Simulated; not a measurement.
Reaction (redistribution): `N=C[SiH2][GeH2][F]` + BH₃ → `[F][GeH3]` + `B[SiH2]C=N`

Gas-phase electronic energies from the program, PBE0-D4/def2-TZVP geometries. CBS: MP2 limit from def2 TZ/QZ plus the TZ coupled-cluster correction, frozen cores. This one scheme is used for every species. DFT in def2-TZVPP. For Ge outer-core shells are correlated without core-valence functions, which leaves a few kJ/mol of doubt a bond. Scalar relativity is left out up to krypton. Each species was taken in one conformer, which may not be the lowest.

(1) Is it downhill or uphill in electronic energy at CCSD(T)/CBS, and by how much? (Best estimate.)

(2) What do these levels give: BLYP-D4, B97M-V, ωB97X-V, ωB97M-V, revPBE, r2SCAN, PBE0, r2SCANh, r2SCAN0, CAM-B3LYP, SCS-MP2/def2-TZVPP, MP2/def2-QZVPP? (Best estimate.)

Largest T1 diagnostic among the species: 0.014.

Results:

(1) Computed: Uphill: ΔE = +29.9 kJ/mol.

(2) Computed: BLYP-D4 31.6, B97M-V 18.2, ωB97X-V 27.8, ωB97M-V 30.0, revPBE 21.0, r2SCAN 25.1, PBE0 24.3, r2SCANh 25.7, r2SCAN0 26.2, CAM-B3LYP 25.2, SCS-MP2/def2-TZVPP 29.8, MP2/def2-QZVPP 32.4 kJ/mol.

In def2-TZVPP, CCSD(T) changes the Hartree–Fock value by +6.5 kJ/mol (the triples alone add +1.4 kJ/mol) and MP2 changes it by +10.0 kJ/mol. Leaving LDA and LC-ωPBE aside and taking each functional with its dispersion term where it has one, the values, not all of them listed here, spread over 14.7 kJ/mol, from B97M-V to BHLYP-D4.

Wall-clock times of runs on species here (4 to 11 atoms): BLYP-D4/def2-TZVPP single point (4 runs), 0.55 to 2 s each; PBE0-D4/def2-TZVP vibrational analysis (4 runs), 3.5 s to 2 min each. They ran on 2 to 4 threads of Arm Neoverse V2 or Intel Xeon 6975P-C (where recorded). Some hosts were shared, and the program was a development build.
